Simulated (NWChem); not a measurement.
```csv
,SMILES,formula,geometry optimised at
A,[Si](N)N,"SiN2H4, singlet",PBE-D3(BJ)/def2-SVP
B,[SiH3][Si@H]1N=CO1,CH5NOSi2,B3LYP/6-31G* (spherical d)
C,BC,CH5B,B3LYP/6-31G* (spherical d)
D,O=CO[Si@@H](O)F,CH3FO3Si,PBE0/def2-SVP
```

Problem. Rank by dipole moment, lowest first, as NWChem gives it at B3LYP/6-31G*. Flexible species stand in one conformer each, which need not be the lowest.

Solution. C (0.70 D), B (1.49 D), D (1.89 D), A (2.37 D)
